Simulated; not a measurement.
BeCl$_{2}$, triplet, at a GFN2-xTB geometry (such geometries of metal compounds can be far from the true shape) (a higher spin typed on purpose: for a closed-shell molecule this is an excited state).

Input for the program:
Input:
```yaml
crystal:
  periodic: [false, false, false]
  atoms:
    - {symbol: Be, position_ang: [0.85852233, -0.70764012, 0.71422992]}
    - {symbol: Cl, position_ang: [0.82809637, 0.31174954, -0.97443787]}
    - {symbol: Cl, position_ang: [-1.03010162, -0.14524598, 0.80638377]}
basis:
  gaussian:
    orbitals: aug-cc-pVTZ
hamiltonian:
  xc: r2scan
magnetization: {spin_polarized: true, initial_magnetization: 2}
```

Q: What does this run give for the total energy, <S^2>, number of basis functions?

A: 
The total energy comes out as -935.0978 Eh and the <S^2> comes out as 2.006. The number of basis functions comes out as 146.
